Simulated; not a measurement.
Charge is removed step by step from the 6p (averaged over the sub-levels emptied) level of Sg, starting from [Rn] 5f14 6d4 7s2. Calculated with a radial shooting solver on a logarithmic mesh with Libxc functionals: Dirac Kohn-Sham, BLYP, spin-unpolarised, spherical densities, finite nucleus; open shells are shared between the two j in proportion to 2j + 1; Fermi nuclear charge, rms radius 5.97 fm (estimated from 0.836 A^(1/3) + 0.57 fm).

removed (e)  E - E(0) (eV)  eigenvalue (eV)  E minus straight line (eV)
0                    0.000          -43.208                       0.000
0.125                5.479          -44.468                      -0.593
0.25                11.119          -45.772                      -1.025
0.375               16.924          -47.114                      -1.293
0.5                 22.899          -48.491                      -1.390
0.625               29.048          -49.900                      -1.313
0.75                35.375          -51.338                      -1.058
0.875               41.884          -52.804                      -0.621
1                   48.577          -54.296                       0.000

Removing the whole electron costs 48.577 eV by Delta-SCF, against 43.208 eV from minus the eigenvalue at the starting occupation. Slater's transition state (half an electron removed) gives 48.491 eV. Integrating minus the eigenvalue over the occupation (Janak's theorem) gives 48.577 eV. The mean slope of the eigenvalue, de/dn, is 11.1 eV per electron.

Timing: 9 timed runs behind this took 0.19 to 0.2 s of wall time each (median 0.2 s), on one thread (processor not recorded).
